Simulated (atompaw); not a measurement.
## Cutoff test, carbon (C), PAW (atompaw)

C (Z = 6), PAW, made with atompaw 4.2.0.5 (LDA (PW92), non-relativistic). Core [He], reference 2s2 2p2. Waves: 2s (bound); 2s channel at 3.15 Ry; 2p (bound); 2p channel at 0.25 Ry. Local part: ultrasoft scheme with l = 2 at 0 Ry, radius 2.40 bohr. Core correction: smooth core density matched at 1.60 bohr. Augmentation charge: sinc compensation charge, radius 2.40 bohr; PAW radius 2.60 bohr; waves and projectors: bloechl.

The pseudo-atom Hamiltonian at the reference potential is diagonalised in spherical Bessel functions j_l(qr) that vanish at 20 bohr, with q² up to the cutoff. All-electron valence levels (Ry): 2s -1.0016, 2p -0.3983.

Q: How do the lowest levels (Ry) of each channel move with the cutoff, and are there ghosts?

A:

| cutoff (Ry) | s #1 | s #2 | p #1 | p #2 | d #1 | d #2 | f #1 | f #2 | Σ f·Δε (mRy) |
| --- | --- | --- | --- | --- | --- | --- | --- | --- | --- |
| 8 | -0.9996 | -0.0099 | -0.3676 | 0.0358 | 0.0737 | 0.1741 | 0.1173 | 0.2543 | 65.4 |
| 10 | -1.0011 | -0.0100 | -0.3853 | 0.0352 | 0.0737 | 0.1741 | 0.1173 | 0.2543 | 26.9 |
| 12 | -1.0015 | -0.0100 | -0.3935 | 0.0348 | 0.0737 | 0.1741 | 0.1173 | 0.2543 | 9.9 |
| 18 | -1.0016 | -0.0100 | -0.3980 | 0.0346 | 0.0737 | 0.1741 | 0.1173 | 0.2543 | 0.5 |
| 21 | -1.0016 | -0.0100 | -0.3982 | 0.0345 | 0.0737 | 0.1741 | 0.1173 | 0.2543 | 0.2 |
| 25 | -1.0016 | -0.0100 | -0.3983 | 0.0345 | 0.0737 | 0.1741 | 0.1173 | 0.2543 | 0.0 |
| 400 | -1.0016 | -0.0100 | -0.3983 | 0.0345 | 0.0737 | 0.1741 | 0.1173 | 0.2543 | 0.0 |

Result: no extra level below or beside the all-electron valence levels (s, p, d, f tested); 10 mRy is reached at 12 Ry and 1 mRy at 18 Ry.

Timing: the atompaw run behind this took 0.39 s of wall time on one thread (processor not recorded).
